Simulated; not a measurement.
Results of a calculation; reference values are marked as such.
Species: Ne. Configuration: [Ne]. Code: a radial shooting solver on a logarithmic mesh with Libxc functionals. Model: scalar-relativistic Kohn-Sham, PBE, spin-polarised, spherical densities, point nucleus.

Normalised radial functions P(r) = r R(r), r in bohr:

r,1s,2s,2p
0.009457,0.5268,0.1252,0.0025
0.01049,0.5783,0.1374,0.0031
0.01164,0.6342,0.1507,0.0037
0.01302,0.6994,0.1661,0.0046
0.01445,0.7649,0.1816,0.0057
0.01604,0.8351,0.1981,0.0069
0.01779,0.9103,0.2158,0.0084
0.01974,0.9903,0.2346,0.0103
0.02191,1.0750,0.2544,0.0125
0.0245,1.1714,0.2769,0.0154
0.02719,1.2651,0.2985,0.0187
0.03017,1.3623,0.3208,0.0227
0.03347,1.4623,0.3435,0.0275
0.03714,1.5640,0.3663,0.0332
0.04121,1.6663,0.3887,0.0401
0.0461,1.7752,0.4119,0.0489
0.05115,1.8732,0.4319,0.0588
0.05676,1.9660,0.4496,0.0704
0.06298,2.0511,0.4642,0.0842
0.06988,2.1260,0.4748,0.1003
0.07816,2.1917,0.4803,0.1207
0.08673,2.2358,0.4788,0.1428
0.09623,2.2605,0.4695,0.1682
0.1068,2.2631,0.4512,0.1974
0.1185,2.2413,0.4225,0.2305
0.1315,2.1932,0.3822,0.2678
0.1471,2.1110,0.3247,0.3128
0.1632,2.0067,0.2573,0.3591
0.1811,1.8769,0.1763,0.4095
0.2009,1.7244,0.0818,0.4637
0.2229,1.5534,-0.0253,0.5211
0.2473,1.3692,-0.1433,0.5809
0.2767,1.1637,-0.2799,0.6464
0.307,0.9735,-0.4119,0.7071
0.3406,0.7911,-0.5448,0.7658
0.378,0.6228,-0.6737,0.8206
0.4194,0.4733,-0.7934,0.8694
0.4691,0.3372,-0.9058,0.9126
0.5205,0.2354,-0.9892,0.9416
0.5775,0.1567,-1.0481,0.9583
0.6408,0.0989,-1.0795,0.9613
0.7111,0.0590,-1.0820,0.9500
0.789,0.0330,-1.0560,0.9246
0.8825,0.0163,-0.9988,0.8824
0.9792,0.0078,-0.9227,0.8309
1.087,0.0035,-0.8297,0.7697
1.206,0.0014,-0.7257,0.7010
1.338,0.0005,-0.6167,0.6274
1.484,0.0002,-0.5085,0.5515
1.66,0.0000,-0.3987,0.4698
1.842,0.0000,-0.3070,0.3964
2.044,0.0000,-0.2280,0.3274
2.268,0.0000,-0.1628,0.2644
2.517,0.0000,-0.1114,0.2082
2.793,0.0000,-0.0727,0.1595
3.124,0.0000,-0.0434,0.1157
3.466,0.0000,-0.0253,0.0828
3.846,0.0000,-0.0138,0.0569

1s: eigenvalue -830.80 eV, 0 radial nodes, <r> = 0.158 bohr, 90 % of the charge inside 0.283 bohr. 2s: eigenvalue -36.405 eV, 1 radial node at r = 0.218 bohr, <r> = 0.897 bohr, 90 % of the charge inside 1.45 bohr. 2p: eigenvalue -13.334 eV, 0 radial nodes, <r> = 0.982 bohr, 90 % of the charge inside 1.74 bohr.

The calculation behind this took 0.11 s of wall time on one thread (processor not recorded).
